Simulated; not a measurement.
Coulomb parameter of the 6d shell of neutral rutherfordium in the model configuration [Rn] 5f14 6d0.5 7s2 7p1.5, as a second difference U = [E(n + 0.25) + E(n - 0.25) - 2 E(n)] / (0.25)^2 with all orbitals relaxed. "Bare": the charge of the atom changes with n. "Screened": the 7p shell takes up the change at fixed total charge, which measures U(6d,6d) + U(7p,7p) - 2 U(6d,7p). Method: scalar-relativistic Kohn-Sham, SCAN, spin-unpolarised, spherical densities, finite nucleus; meta-GGA in the generalised Kohn-Sham scheme; Fermi nuclear charge, rms radius 5.95 fm (estimated from 0.836 A^(1/3) + 0.57 fm); computed with a radial shooting solver on a logarithmic mesh with Libxc functionals.

case                          configuration  E - E(n) (eV)
start             [Rn] 5f14 6d0.5 7s2 7p1.5          0.000
bare +0.25       [Rn] 5f14 6d0.75 7s2 7p1.5         -1.144
bare -0.25       [Rn] 5f14 6d0.25 7s2 7p1.5          1.586
screened +0.25  [Rn] 5f14 6d0.75 7s2 7p1.25         -0.711
screened -0.25  [Rn] 5f14 6d0.25 7s2 7p1.75          0.795

U(bare) = 7.074 eV, U(screened by 7p) = 1.353 eV, against the Slater integral F0(6d,6d) = 10.212 eV with frozen orbitals. The step up makes a negative ion, whose loosely bound charge lowers the bare value.

Timing: 5 timed runs behind this needed 0.19 to 0.21 s of wall time each (median 0.2 s), on one thread (processor not recorded).
